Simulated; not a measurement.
Program: an electronic-structure code. Geometries: PBE0-D4/def2-TZVP. ΔE: electronic, gas phase. CBS: MP2 limit from def2 TZ/QZ plus the TZ coupled-cluster correction, frozen cores. Functionals use def2-TZVPP. B3LYP here is the variant with VWN-RPA as its local correlation; programs differ in this. For Ge outer-core shells are correlated without core-valence functions, which leaves a few kJ/mol of doubt a bond. Scalar relativity is left out up to krypton. One conformer a species, not always the lowest.

`N=[C](N)[GeH3]` + `C[SiH2]N[SiH3]` → `C[SiH2][NH][GeH3]` + `N=C(N)[SiH3]`  (redistribution)

```csv
level,ΔE (kcal/mol),difference from CCSD(T)/CBS
PBE-D4,8.7,-0.6
r2SCAN-D4,9.4,0.1
PBE0-D4,9.0,-0.3
B3LYP-D4,9.2,-0.1
ωB97X-V,8.9,-0.4
ωB97M-V,9.3,0.0
B2PLYP,9.1,-0.2
PBE,8.7,-0.6
r2SCAN,9.3,0.0
PBE0,9.0,-0.3
B3LYP,9.2,-0.1
HF/def2-TZVPP,9.0,-0.3
MP2/def2-TZVPP,9.3,0.0
SCS-MP2/def2-TZVPP,9.0,-0.3
CCSD/def2-TZVPP,9.1,-0.2
CCSD(T)/def2-TZVPP,9.0,-0.3
HF/def2-QZVPP,9.0,-0.3
MP2/def2-QZVPP,9.5,0.2
SCS-MP2/def2-QZVPP,9.2,-0.1
HF/CBS(def2),9.0,-0.3
MP2/CBS(def2),9.7,0.4
CCSD/CBS(def2),9.4,0.1
CCSD(T)/CBS,9.3,0
```

Largest T1 diagnostic among the species: 0.014.

CCSD(T)/CBS has its own doubt, a few kJ/mol and more with outer-core shells, so smaller differences from it don't rank the levels.

Wall times of runs on species here (10 to 13 atoms): PBE-D4/def2-TZVPP single point (4 runs), 1.8 to 5.5 s each; PBE0-D4/def2-TZVP vibrational analysis (3 runs), 1.8 to 4.4 min each. They ran on 2 to 4 threads of various Arm Neoverse and Intel Xeon processors. The hosts were shared, so the times are rough. The program was a development build.
